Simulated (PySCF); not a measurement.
Species: C2H5BS2Si.
Atom-mapped SMILES: `[CH2:1]=[C:2]1[SiH2:3][S:4][BH:5][S:6]1` (hydrogens: H7, H8 on C1; H9, H10 on Si3; H11 on B5)

The closed-shell ground state was solved at several levels (PySCF, density fitting, gas phase, non-relativistic). Isolated species at its PBE0-D3(BJ)/def2-SVP geometry, gas phase.

```
            level  basis functions  HOMO (eV)  LUMO (eV)  gap (eV)  dipole (D)
    OPBE/pcSseg-1              148      -6.03      -2.24      3.79        2.20
   B97-2/pcSseg-1              148      -6.82      -1.42      5.40        2.19
    PBE0/pcSseg-2              307      -7.00      -1.44      5.56        2.00
    PBE0/IGLO-III              287      -6.93      -1.39      5.54        1.85
     PBE0/cc-pVDZ              121      -6.89      -1.21      5.68        1.97
     KT3/pcSseg-1              148      -6.04      -2.20      3.84        2.08
mPW1PW91/pcSseg-1              148      -7.07      -1.42      5.65        2.21
     PBE0/cc-pVTZ              262      -6.96      -1.36      5.60        1.92
    PBE0/pcSseg-0               76      -7.27      -1.44      5.83        2.79
 wB97X-D/pcSseg-1              148      -8.81       0.34      9.15        2.25
       PBE0/6-31G               76      -6.97      -1.12      5.85        2.70
     LDA/pcSseg-1              148      -6.15      -2.51      3.64        2.19
     KT2/pcSseg-1              148      -6.04      -2.26      3.78        2.12
```

What might BLYP/pcSseg-1 (148 basis functions) give for the same quantities?

HOMO -5.81 eV, LUMO -2.08 eV, gap 3.73 eV, dipole 2.05 D.

Over all these levels, which gives the widest orbital gap and which the narrowest?

wB97X-D/pcSseg-1 (range-separated hybrid) has the widest, 9.15 eV, and LDA/pcSseg-1 (LDA) the narrowest, 3.64 eV. The two share the basis. From the narrowest to the widest the HOMO moves by -2.66 eV and the LUMO by +2.85 eV.

How much does the basis alone move the frontier levels among the 6 PBE0 rows?

The HOMO by 0.38 eV and the LUMO by 0.32 eV. By rising basis size (HOMO, LUMO in eV): pcSseg-0 -7.27, -1.44; 6-31G -6.97, -1.12; cc-pVDZ -6.89, -1.21; cc-pVTZ -6.96, -1.36; IGLO-III -6.93, -1.39; pcSseg-2 -7.00, -1.44.

In the pcSseg-1 basis, how does the gap go with the fixed share of exact exchange?

LDA (0 %) 3.64 eV; BLYP (0 %) 3.73 eV; KT2 (0 %) 3.78 eV; OPBE (0 %) 3.79 eV; KT3 (0 %) 3.84 eV; B97-2 (21 %) 5.40 eV; mPW1PW91 (25 %) 5.65 eV. Each rise in the share widens the gap here.

How far do the dipole and the HOMO energy spread over the levels?

The dipole runs from 1.85 to 2.79 D (mean 2.18 D) and the HOMO from -8.81 to -5.81 eV.

Timing: 14 timed runs behind this (inputs of 11 atoms) took 6.5 to 53 s of wall time each (median 19 s), on one thread of Arm Neoverse V1. For example: PBE0/pcSseg-0 NMR shielding, 6.5 s; mPW1PW91/pcSseg-1 NMR shielding, 12 s; LDA/pcSseg-1 NMR shielding, 16 s; KT2/pcSseg-1 NMR shielding, 20 s; OPBE/pcSseg-1 NMR shielding, 20 s; PBE0/pcSseg-2 NMR shielding, 53 s. Each time covers all that its run computed. The hosts were shared with other jobs, which can slow a run.
